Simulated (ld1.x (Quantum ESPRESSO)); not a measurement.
**As: variants of one PAW potential**

Base potential:

ld1.x (Quantum ESPRESSO) 7.5 input, shortened:

```
&input
   title='As', zed=33., rel=1, dft='BLYP', iswitch=3,
   config='[Ar] 3d10 4s2 4p3'
 /
 &inputp
   pseudotype=3, lpaw=.true., tm=.true., lloc=-1, rcloc=1.75,
   nlcc=.true., new_core_ps=.true., rcore=0.75,
   which_augfun='PSQ', rmatch_augfun_nc=.true.
 /
4
4S  1  0   2.00   0.00  1.45  1.85  0.0
4S  1  0   0.00  -0.60  1.45  1.85  0.0
4P  2  1   3.00   0.00  1.40  1.50  0.0
4P  2  1   0.00   1.55  1.40  1.50  0.0
 &test
   configts(1)='4s2 4p3'
 /
```

Cutoffs, loose and tight: the cutoffs (Ry, on a coarse ladder) from which the occupation-weighted sum of valence levels, in a spherical-Bessel basis at the reference potential, stays within 10 and 1 mRy of its value at 400 Ry. They do not see the model core or the augmentation charge, which bear on the density cutoff. Test errors are all-electron minus pseudo excitation energies from the reference, over the configurations 4s2 4p2; 4s2 4p1; 4s2 4p0; 4s1 4p0; 4s2 4p2.5; 4s0 4p5; 4s1 4p3. A dash means not determined; rows that change the core or the reference have their own tests.

| change | outcome | cutoff, loose | cutoff, tight | bound ghosts | largest test error (meV) |
| --- | --- | --- | --- | --- | --- |
| base | generated | 18 Ry | 25 Ry | none | -504 |
| functional LDA (PZ) | generated | 18 Ry | 25 Ry | none | -524 |
| all radii but the core radius scaled by about 1.39 (s 2.56, p 2.08 bohr, rcut 2.02/1.94); local potential all-electron potential smoothed inside 2.42 bohr (lloc = -1) | failed: new_paw_hamiltonian: negative rho | – | – | – | – |
| core correction Bessel-smoothed model core inside 0.92 bohr | generated | 18 Ry | 25 Ry | none | -504 |
| wave 4s channel at -0.6 Ry: rcut 1.45, rcutus 1.85 bohr becomes 4s channel at 0.35 Ry: rcut 1.45, rcutus 1.85 bohr | generated | 18 Ry | 25 Ry | none | -506 |
| core [Ar], valence charge 15; reference 3d10 4s2 4p3; waves now 4s (bound): rcut 1.35, rcutus 1.65 bohr; 4s channel at -0.6 Ry: rcut 1.35, rcutus 1.65 bohr; 4p (bound): rcut 1.75, rcutus 2.30 bohr; 4p channel at 1.55 Ry: rcut 1.75, rcutus 2.30 bohr; 3d (bound): rcut 1.05, rcutus 1.15 bohr; 3d channel at -2.2 Ry: rcut 1.05, rcutus 1.15 bohr; local potential all-electron potential smoothed inside 1.25 bohr (lloc = -1); core correction a·sin(br)/r model core, default radius (ld1.x builds one for every PAW set, though the input has nlcc=.false.) | failed: new_paw_hamiltonian: negative rho | – | – | – | – |
| reference 4s1 4p4 | generated | 18 Ry | 30 Ry | none | -391 |

Cost: 7 timed runs behind this (2 unconverged or failed) lasted 0.15 to 2.4 s of wall time each (median 1.6 s), on one thread (processor not recorded).
